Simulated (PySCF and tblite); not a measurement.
The numbers below are computed, except where a source is named.
C₆H₆O₃, numbered as in [CH3:1][C:2](=[O:3])[c:4]1[cH:5][cH:6][c:7]([OH:8])[o:9]1.

Free energies: PBE0-D3(BJ)/pcSseg-1 on GFN2-xTB structures plus GFN2-xTB thermal terms, symmetry and mirror images included. Conformers within 2.5 kcal/mol (GFN2-xTB free energy) were kept, 4 at most. Codes: tblite and PySCF.

Torsions listed: O3–C2–C4–O9, O9–C7–O8–H8.

| conformer | shape | symmetry |
| --- | --- | --- |
| 1 | 0°, 0° | Cs |
| 2 | 180°, 0° | Cs |

Q: Which of these conformers is the most populated at 298.15 K, and with what share?

A: Conformer 2, about 83 %.

Q: Give the DFT energies and free energies relative to the lowest, and all weights.

A: 
```
conformer     shape  E(DFT) kcal/mol  G(298.15 K) kcal/mol  weight %
        1    0°, 0°             0.73                  0.96      16.5
        2  180°, 0°             0.00                  0.00      83.5
```

Q: How does its share change from 250 K to 350 K?

A: From 87 % to 80 %; the mixing entropy goes from 0.76 to 0.99 cal/(mol K).


Conformer gaps in pcSseg-1 on xTB geometries can be 2 kcal/mol off for S=O, P=O and other polar bonds.

The calculation behind this (15 atoms in its input) took 2 min on one thread of Intel Xeon Platinum 8488C. The host was shared with other jobs, which can slow a run.
